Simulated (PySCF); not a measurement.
Several orderings of computed values.

All species are isolated and taken at one optimised geometry, non-relativistic unless stated. Electronic properties by PySCF.

Dipoles, sizes and rotational constants follow the conformer. The torsions of the flexible species, by atom-mapped SMILES:
- `[CH3:1][S:2][Ge@H:3]([NH2:4])[NH:5][SiH3:6]`: C1–S2–Ge3–N4 51°, S2–Ge3–N5–Si6 66°, H–N4–Ge3–S2 58°, H–N4–Ge3–S2 -171°
- `[BH2:1][S:2][C:3]([F:4])([F:5])[F:6]`: B1–S2–C3–F4 60°
- `[CH3:1][S+:2]([CH3:3])[AlH2-:4][CH2:5][Cl:6]`: C1–S2–Al4–C5 74°, S2–Al4–C5–Cl6 -177°
- `[CH3:1][C@H:2]([SH:3])[CH2:4][CH:5]([F:6])[F:7]`: C1–C2–C4–C5 -170°, C2–C4–C5–F6 59°, H–S3–C2–C1 72°

The conformers of `Br[SiH]1CCCC1` aren't listed.

Problem. Rank by vertical ionisation energy, lowest first (ΔSCF wB97X-D/def2-SVPD at PBE0-D3(BJ)/def2-SVP geometries).
A. `Br[SiH]1CCCC1` (C4H9BrSi)
B. `BSC(F)(F)F` (CH2BF3S)
C. `BCC` (C2H7B)
D. `C[S][Ge@H]([NH2])[NH][SiH3]` (CH10GeN2SSi)
E. `C[S+](C)[AlH2-][CH2]Cl` (C3H10AlClS)

Solution. D (8.79 eV), E (9.23 eV), A (9.89 eV), C (11.23 eV), B (11.38 eV).

Problem. By how much do the two ends of that ranking differ?

Solution. By 2.59 eV, between `BSC(F)(F)F` and `C[S][Ge@H]([NH2])[NH][SiH3]`.

Problem. Rank by lowest singlet excitation, highest first (TDDFT wB97X-D/def2-SVPD at PBE0-D3(BJ)/def2-SVP geometries).
A. `C[S+](C)[AlH2-][CH2]Cl` (C3H10AlClS)
B. `BSC(F)(F)F` (CH2BF3S)
C. `BCC` (C2H7B)
D. `Br[SiH]1CCCC1` (C4H9BrSi)

Solution. D (6.83 eV), B (6.33 eV), A (6.06 eV), C (5.90 eV).

Problem. By how much do the two ends of that ranking differ?

Solution. By 0.93 eV, between `Br[SiH]1CCCC1` and `BCC` (C2H7B).

Problem. Rank by dipole moment, highest first (wB97X-D/def2-SVPD at PBE0-D3(BJ)/def2-SVP geometries).
A. `C[S+](C)[AlH2-][CH2]Cl` (C3H10AlClS)
B. `[Ge@@H]([S]C)([NH2])[NH][SiH3]` (CH10GeN2SSi)
C. `C[C@H](S)CC(F)F` (C4H8F2S)
D. `BSC(F)(F)F` (CH2BF3S)
E. `BCC` (C2H7B)

Solution. A (6.51 D), C (2.39 D), B (1.42 D), D (1.03 D), E (0.68 D).

Problem. Rank by static isotropic polarisability, highest first (wB97X-D/def2-SVPD at PBE0-D3(BJ)/def2-SVP geometries).
A. `BSC(F)(F)F` (CH2BF3S)
B. `BCC` (C2H7B)
C. `C[C@H](S)CC(F)F` (C4H8F2S)
D. `Br[SiH]1CCCC1` (C4H9BrSi)
E. `C[S+]([AlH2-][CH2]Cl)C` (C3H10AlClS)

Solution. E (104.2 au), D (91.7 au), C (72.2 au), A (50.5 au), B (41.5 au).

Problem. Rank by lowest triplet excitation (Tamm–Dancoff), lowest first (TDA wB97X-D/def2-SVPD at PBE0-D3(BJ)/def2-SVP geometries).
A. `BCC` (C2H7B)
B. `Br[SiH]1CCCC1` (C4H9BrSi)
C. `Cl[CH2][AlH2-][S+](C)C` (C3H10AlClS)
D. `BSC(F)(F)F` (CH2BF3S)

Solution. D (5.02 eV), A (5.33 eV), C (5.44 eV), B (6.48 eV).

Problem. Rank by HOMO energy, highest first (wB97X-D/def2-SVPD at PBE0-D3(BJ)/def2-SVP geometries).
A. `BCC` (C2H7B)
B. `BSC(F)(F)F` (CH2BF3S)
C. `C[S][Ge@H]([NH2])[NH][SiH3]` (CH10GeN2SSi)
D. `C[S+](C)[AlH2-][CH2]Cl` (C3H10AlClS)
E. `Br[SiH]1CCCC1` (C4H9BrSi)

Solution. C (-8.57 eV), D (-8.95 eV), E (-9.68 eV), A (-10.72 eV), B (-10.86 eV).

Run times: 6 timed runs behind this (TDDFT wB97X-D/def2-SVPD; inputs of 8 to 16 atoms) took 28 s to 7.1 min of wall time each (median 1.7 min), on one thread (processor not recorded).
